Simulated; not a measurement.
Neutral berkelium, configuration [Rn] 5f9 7s2.

Calculated with a radial shooting solver on a logarithmic mesh with Libxc functionals: Dirac Kohn-Sham, PBE, spin-unpolarised, spherical densities, point nucleus; open shells fill j = l - 1/2 first.

Energy parts (hartree):
| part | energy |
|---|---|
| total | -32229.2341 |
| kinetic | 40875.5999 |
| electron-nucleus | -84503.0128 |
| Hartree | 11927.4415 |
| exchange-correlation | -529.2626 |

Orbitals (lengths in bohr, moments of r in powers of bohr; <r^-3> diverges for s and p1/2; r(90%) holds 90 % of the orbital's charge):
| orbital | occ. | eigenvalue (hartree) | <r^-3> | r(90%) | <r^2> | small-component weight |
|---|---|---|---|---|---|---|
| 1s1/2 | 2 | -4851.252 | - | 0.0234 | 0.0002239 | 1.45e-01 |
| 2s1/2 | 2 | -924.5756 | - | 0.0826 | 0.003270 | 3.45e-02 |
| 2p1/2 | 2 | -892.5833 | - | 0.0712 | 0.002228 | 3.46e-02 |
| 2p3/2 | 4 | -708.7422 | 42900 | 0.0857 | 0.003388 | 2.86e-02 |
| 3s1/2 | 2 | -237.2321 | - | 0.201 | 0.02122 | 1.19e-02 |
| 3p1/2 | 2 | -222.7723 | - | 0.193 | 0.01897 | 1.19e-02 |
| 3p3/2 | 4 | -179.8172 | 10890 | 0.220 | 0.02503 | 1.01e-02 |
| 3d3/2 | 4 | -157.5792 | 1949 | 0.196 | 0.01865 | 9.99e-03 |
| 3d5/2 | 6 | -149.1523 | 1452 | 0.203 | 0.02024 | 9.56e-03 |
| 4s1/2 | 2 | -62.23751 | - | 0.420 | 0.09730 | 4.42e-03 |
| 4p1/2 | 2 | -55.63732 | - | 0.422 | 0.09648 | 4.31e-03 |
| 4p3/2 | 4 | -44.14106 | 2960 | 0.474 | 0.1228 | 3.62e-03 |
| 4d3/2 | 4 | -33.84237 | 502.9 | 0.478 | 0.1205 | 3.41e-03 |
| 4d5/2 | 6 | -31.77224 | 363.8 | 0.494 | 0.1286 | 3.25e-03 |
| 4f5/2 | 6 | -18.20805 | 92.79 | 0.491 | 0.1186 | 2.91e-03 |
| 4f7/2 | 8 | -17.64488 | 86.21 | 0.499 | 0.1224 | 2.84e-03 |
| 5s1/2 | 2 | -14.08341 | - | 0.848 | 0.4046 | 1.49e-03 |
| 5p1/2 | 2 | -11.42540 | - | 0.884 | 0.4347 | 1.39e-03 |
| 5p3/2 | 4 | -8.53688 | 739.7 | 0.998 | 0.5539 | 1.14e-03 |
| 5d3/2 | 4 | -4.68167 | 106.4 | 1.13 | 0.6816 | 9.30e-04 |
| 5d5/2 | 6 | -4.25273 | 75.54 | 1.17 | 0.7318 | 8.75e-04 |
| 5f5/2 | 6 | -0.14855 | 9.279 | 2.01 | 1.933 | 4.25e-04 |
| 5f7/2 | 3 | -0.09564 | 8.230 | 2.14 | 2.171 | 3.98e-04 |
| 6s1/2 | 2 | -1.98381 | - | 1.90 | 1.986 | 3.58e-04 |
| 6p1/2 | 2 | -1.21031 | - | 2.16 | 2.515 | 2.82e-04 |
| 6p3/2 | 4 | -0.76711 | 104.8 | 2.59 | 3.555 | 1.99e-04 |
| 6d3/2 | 0 | -0.04252 | 4.019 | 6.10 | 16.60 | 4.99e-05 |
| 6d5/2 | 0 | -0.02805 | 2.308 | 7.02 | 21.69 | 3.86e-05 |
| 7s1/2 | 2 | -0.14497 | - | 5.92 | 18.12 | 3.47e-05 |
| 7p1/2 | 0 | -0.04838 | - | 8.46 | 35.61 | 1.63e-05 |
| 7p3/2 | 0 | -0.02861 | 4.639 | 10.2 | 52.51 | 1.10e-05 |

The highest occupied level is 5f7/2 at -2.603 eV. For comparison, the ionisation energy in NIST's Atomic Spectra Database is 6.198 eV (measured). In exact Kohn-Sham theory the highest level is minus the ionisation energy, but local and semilocal functionals leave it too shallow, through self-interaction and a potential that decays too fast; potentials with the right tail come closer. Summed over all electrons, <r^2> = 92.81 bohr^2, which gives a Langevin (diamagnetic) susceptibility term of -73.5 x 10^-6 cm^3/mol. The density falls to 0.001 e/bohr^3 at r = 5.12 bohr.

Beside tabulated values, note that spin-unpolarised runs miss the spin-polarisation part of the exchange energy of open shells.

Timing: the run behind this took 0.27 s of wall time on one thread (processor not recorded).
